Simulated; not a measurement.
The cluster B₂C₃. Total charge 0; singlet. Geometry relaxed at r2SCAN-D4/def2-SVP.

```xyz
5

B    -0.540    0.283   -1.003
B    -0.480    0.900    0.581
C     0.368    0.127    1.404
C     0.269   -0.866   -1.141
C     0.383   -0.444    0.158
```

The structure comes from a short search, and lower isomers may exist.

(1) Estimate the harmonic wavenumbers at RKS r2SCAN-D4/def2-SVP (unscaled). Is this a minimum?

## Answers

(1) 160, 513, 543, 752, 940, 1058, 1276, 1443, 1597 cm⁻¹. Yes, no mode is imaginary beyond noise. Zero-point energy 49.5 kJ/mol. Run time 26 s (2 threads of Arm Neoverse V1 on a shared host).
